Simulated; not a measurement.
**Redistribution: C3H5Br + C2H4S → C3H6S + C2H3Br**

Species: C3H5Br (allyl bromide) `C=CCBr`, singlet; C2H4S `C=CS`, singlet; C3H6S (allyl mercaptan) `C=CCS`, singlet; C2H3Br (vinyl bromide) `C=CBr`, singlet. The partners trade Br for SH; both sit on C, so the bond types are kept.

Shapes, held fixed at every level: PBE0-D4/def2-TZVP. Flexible molecules stand in one conformer, not always the lowest. Programs: an electronic-structure code. Electronic energies: no zero-point or thermal term.

| level | kind | ΔE (kJ/mol) | less CCSD(T)/def2-TZVPP | core time (sum over the molecules) |
| --- | --- | --- | --- | --- |
| PBE-D4/def2-TZVPP | GGA | +14.9 | +3.8 | 15 s |
| r2SCAN-D4/def2-TZVPP | meta-GGA | +16.0 | +4.9 | 27 s |
| PBE0-D4/def2-TZVPP | global hybrid | +13.9 | +2.8 | 17 s |
| wB97X-V/def2-TZVPP | range-separated hybrid | +11.3 | +0.2 | 41 s |
| B2PLYP/def2-TZVPP | double hybrid | +13.9 | +2.8 | 31 s |
| CCSD/def2-TZVPP | coupled cluster or CI | +10.8 | -0.3 | – |
| CCSD(T)/def2-TZVPP | coupled cluster or CI | +11.1 | 0.0 | 5.6 min |

The highest level, CCSD(T)/def2-TZVPP, gives ΔE = +11.1 kJ/mol; the levels span +10.8 to +16.0. The column of differences is taken from that level and isn't an error. No measured value is set beside it here. Relativity is left out for Br unless named. Correlated rows may include outer-core shells of Br, which these sets cover unevenly. Core time is wall time times threads, on shared x86 and Arm servers, and rough.

Time and hardware: 27 timed runs behind this (inputs of 6 to 10 atoms) took 0.9 to 87 s of wall time each (median 2.9 s), on 2 to 4 threads of various AMD EPYC, Arm Neoverse and Intel Xeon processors (where recorded). Among them: PBE-D4/def2-TZVPP single point (4 runs), 0.9 to 1.9 s each; PBE0-D4/def2-TZVP vibrational analysis (3 runs), 29 to 87 s each. This isn't a like-for-like benchmark. Some hosts were shared, so the times are rough. The program was a development build.
